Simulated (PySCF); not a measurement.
InAt and its ions

PBE0; PySCF, scalar-relativistic core potentials, basis sets In def2-SVP with ECP28, At def2-SVP with ECP60. Neutral (UKS): singlet (closed shell), Re = 2.873 Å, ωe = 153 cm⁻¹, De = 3.41 eV, HOMO -6.61 eV, LUMO -1.96 eV.

InAt⁺ (UKS): doublet (π ↑), Re = 3.386 Å, ωe = 75.5 cm⁻¹. The energies at the minima are -452.70615 hartree for InAt and -452.39479 for InAt⁺.

Task: Work out the adiabatic ionisation energy, without and with harmonic zero-point energies (1 hartree = 27.2114 eV, 1 eV = 8065.5 cm⁻¹), and the change of the bond length.

Result: At PBE0: 0.31136 hartree = 8.473 eV between the minima; the zero-point term (75.5 − 153.0)/2 cm⁻¹ = -0.005 eV makes it 8.468 eV. Re changes by +51.3 pm against the neutral. Minus the HOMO energy is 6.61 eV, -1.86 eV from the value between the minima; self-interaction puts the Kohn–Sham level too high, less so with exact exchange. The electron leaves a π orbital, and the ion is left as a loose complex of an ion and an atom.

Spin–orbit coupling is left out, which matters for elements this heavy, above all for dissociation energies. States were picked by a PBE0 search and need not be the measured ground states.
